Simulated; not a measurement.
Q: These are the eigenvalues of the occupied orbitals of an atom or ion with whole-number occupations (hartree). All-electron calculation, scalar-relativistic Kohn-Sham, PBE, spin-polarised, spherical densities, point nucleus. Program: a radial shooting solver on a logarithmic mesh with Libxc functionals.

orbital  eigenvalue
1s up     -5672.615
1s down   -5672.615
2s up     -1110.160
2s down   -1110.159
2p up     -875.9463
2p down   -875.9454
3s up     -290.2003
3s down   -290.1939
3p up     -226.9010
3p down   -226.8940
3d up     -182.1336
3d down   -182.1278
4s up     -78.84004
4s down   -78.83557
4p up     -58.31027
4p down   -58.30659
4d up     -41.24625
4d down   -41.24205
4f up     -24.32955
4f down   -24.32311
5s up     -18.71065
5s down   -18.69173
5p up     -12.07763
5p down   -12.05438
5d up      -6.14157
5d down    -6.11573
6s up      -2.87881
6s down    -2.85199
6p up      -1.31652
6p down    -1.28904
5f up      -0.72875
5f down    -0.70107
7s up      -0.27813
7s down    -0.24480
6d up      -0.16390
7p up      -0.08470

Which element is it, and in what charge state? The configuration may be excited. Open shells, if any, are filled with parallel spins first.

A: Z = 103, lawrencium, charge 0: Lr in [Rn] 5f13 6d1 7s2 7p1. The list shows which subshells hold electrons but not how many an open one holds; the 1s level, -5672.6 hartree, gives Z - s = 106.5 by -(Z - s)^2/2, which with screening and relativity narrows Z to a few neighbours, and the depths of the outer levels then fix element, charge and occupations together.

The calculation behind this took 0.85 s on one thread (processor not recorded).
